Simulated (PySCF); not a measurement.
## [Dy(OCH3)2]+: from a saddle point downhill

PySCF 2.14.0, RKS PBE0, Dy lcecp-1-SVP with ECP55, O def2-SVP, C def2-SVP, H def2-SVP; non-relativistic Hamiltonian with scalar-relativistic core potentials where named; density fitting; no spin-orbit coupling. Relaxed within the symmetry of its start, the geometry (C2v) is

```xyz
11

Dy    0.0000    0.0000   -0.4453
O     1.6137    0.0000    0.6590
C     2.5859    0.0000    1.6722
H     3.5935    0.0000    1.2291
H     2.4801    0.8939    2.3065
H     2.4801   -0.8939    2.3065
O    -1.6137    0.0000    0.6590
C    -2.5859    0.0000    1.6722
H    -3.5935    0.0000    1.2291
H    -2.4801   -0.8939    2.3065
H    -2.4801    0.8939    2.3065
```

and its lowest harmonic modes are -57, -57, 57, 169, 184, 221 cm⁻¹ (negative: unstable). It was moved along the lowest mode and relaxed again, within the group C2 that the move left.

Q: Where does it end, and how much lower?

A: In C2, 0.000 eV lower, after 3 steps:
```xyz
11

Dy    0.0000    0.0000   -0.4459
O     1.6132   -0.0082    0.6589
C     2.5854   -0.0091    1.6724
H     3.5731    0.2305    1.2489
H     2.3407    0.7380    2.4437
H     2.6393   -1.0000    2.1498
O    -1.6132    0.0082    0.6589
C    -2.5854    0.0091    1.6724
H    -3.5731   -0.2305    1.2489
H    -2.3407   -0.7380    2.4437
H    -2.6393    1.0000    2.1498
```

Q: How do the contacts change?

A: 
```json
{"contact": "Dy1–O2 (OCH3)", "saddle (Å)": "1.955", "end (Å)": "1.955"}
{"contact": "Dy1–O7 (OCH3)", "saddle (Å)": "1.955", "end (Å)": "1.955"}
```


Q: Is the end a minimum?

A: Probably not: 2 of the modes stay unstable (below −25 cm⁻¹), though so soft as to be near the noise; lowest modes -37, -37, 59, 170, 185, 223 cm⁻¹.

An lcecp potential fixes the number of 4f electrons, so in runs with it no electron can move into or out of that shell.

State: singlet in the valence, with the 4f electrons in the core potential.

Run times: 4 timed runs behind this (inputs of 11 atoms) needed 16 s to 2.3 min of wall time each, on 2 threads of Arm Neoverse V2. The hosts were shared, so the times are rough.
